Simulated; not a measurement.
Values are calculated unless marked as measured or tabulated.
Hf4+, configuration [Xe] 4f14. Level of theory: non-relativistic Kohn-Sham, LDA (Slater exchange, Perdew-Wang correlation), spin-polarised, spherical densities, point nucleus; relativity is left out, which matters for an element this heavy (a radial shooting solver on a logarithmic mesh with Libxc functionals).

Unscreened Slater integrals over Kohn-Sham orbitals (hartree). They are taken over the spin-up orbitals.

F0(4f,4f): 1.4323
F2(4f,4f): 0.68537
F4(4f,4f): 0.43089
F6(4f,4f): 0.31024
F0(4f,5p): 0.81804
F2(4f,5p): 0.25535
G2(4f,5p): 0.11236
G4(4f,5p): 0.090560
F0(4f,5s): 0.88503
G3(4f,5s): 0.12366
F0(4f,4d): 1.5378
F2(4f,4d): 0.74266
F4(4f,4d): 0.47494
G1(4f,4d): 0.86316
G3(4f,4d): 0.54736
G5(4f,4d): 0.38841
F0(5p,5p): 0.66829
F2(5p,5p): 0.36219
F0(5p,5s): 0.69921
G1(5p,5s): 0.48280
F0(5p,4d): 0.83943
F2(5p,4d): 0.22397
G1(5p,4d): 0.059307
G3(5p,4d): 0.058462
F0(5s,5s): 0.73594
F0(5s,4d): 0.91180
G2(5s,4d): 0.077237
F0(4d,4d): 1.6743
F2(4d,4d): 0.85112
F4(4d,4d): 0.56967

The calculation behind this needed 0.2 s (wall time) on one thread (processor not recorded).
